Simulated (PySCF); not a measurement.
# A series of derivatives of C[SiH3]

Parent skeleton `[CH3:1][SiH3:2]`; one hydrogen on atom 2 is replaced by X. Hydrogens on one atom are averaged.

Averaged over atoms made equivalent by symmetry, fast rotation or ring inversion, a single conformation, non-relativistic, in vacuum. Shieldings: GIAO PBE0/pcSseg-1; PBE0-D3(BJ)/def2-SVP geometry; PySCF.

References, each an isolated molecule treated in the same way: $^{13}$C (σ = 184.41 ppm) and $^{29}$Si (σ = 351.99 ppm) and $^{1}$H (σ = 31.27 ppm) against TMS.

Parent (X = H): C1 -10.2, Si2 -69.2, H(C1) 0.20, H(Si2) 3.89 ppm. Effects are Δδ = δ(X) − δ(H), positive for deshielding.

Problem. Order these by the shift of Si2, most shielded first.
A. X = OiPr
B. X = NHSiH3
C. X = CN
D. X = cBu
E. X = SSiH3
F. X = OCHO

Solution. C (+2.6 ppm), D (+36.2 ppm), B (+47.6 ppm), E (+51.5 ppm), A (+55.7 ppm), F (+61.6 ppm).

Problem. Order these by the shift of C1, most shielded first.
A. X = OiPr
B. X = NHSiH3
C. X = cBu
D. X = SCH3

Solution. C (+2.0 ppm), D (+4.0 ppm), A (+6.8 ppm), B (+11.2 ppm).

Problem. Order these by the shift of H(C1), most shielded first.
A. X = cBu
B. X = OiPr
C. X = CN

Solution. A (-0.07 ppm), B (+0.12 ppm), C (+0.26 ppm).

Time and hardware: 9 timed runs behind this (PBE0/pcSseg-1 NMR shielding; inputs of 8 to 18 atoms) needed 2.9 to 33 s of wall time each (median 13 s), on one thread of Arm Neoverse V1 (where recorded). Some hosts were shared, so the times are rough.
